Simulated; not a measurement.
The cluster Nb₂C₂⁻. Total charge -1; doublet. Geometry PBE-D4/def2-TZVP, that of the neutral singlet; atoms count from 1.

```xyz
4

Nb   -0.322   -0.937   -0.810
Nb    0.730    0.810    0.671
C    -0.273    0.967   -0.946
C    -0.136   -0.840    1.086
```

In the def2 sets Nb takes a core potential; there is no spin–orbit coupling. The highest occupied level of the charge -1 doublet lies above zero (up to 0.04 eV). Its loss leaves the charge 0 singlet, which lies 1.15 eV higher (vertical, at PBE0-D4/def2-TZVPD), but this difference is unsure: the singlet is doubtful (restricted singlet, unstable towards broken spin symmetry at other levels and untested here). The structure comes from a short search, and lower isomers may exist.

Estimate the Mulliken populations from the PBE0/def2-TZVPD orbitals of the program.


| atom | charge (e) | spin (α − β) | d electrons |
| --- | --- | --- | --- |
| Nb1 | -0.08 | 0.48 | 3.53 |
| Nb2 | -0.08 | 0.47 | 3.52 |
| C3 | -0.42 | 0.03 | – |
| C4 | -0.42 | 0.03 | – |
Mulliken values and Mayer orders depend strongly on the basis. With diffuse functions, as here, like atoms can get unlike values, and bond orders can come out too low or too high.

Where does the spin sit?

Summed by element: Nb 0.95, C 0.05, of 1 unpaired in all. Largest on single atoms: Nb1 0.48, Nb2 0.47, C4 0.03.

And the Mayer bond orders between bonded heavy atoms (over 0.3)?

Nb1–Nb2 3.29 (2.52 Å); Nb1–C3 1.39 (1.91 Å); Nb1–C4 1.39 (1.91 Å); Nb2–C3 1.39 (1.91 Å); Nb2–C4 1.39 (1.91 Å).
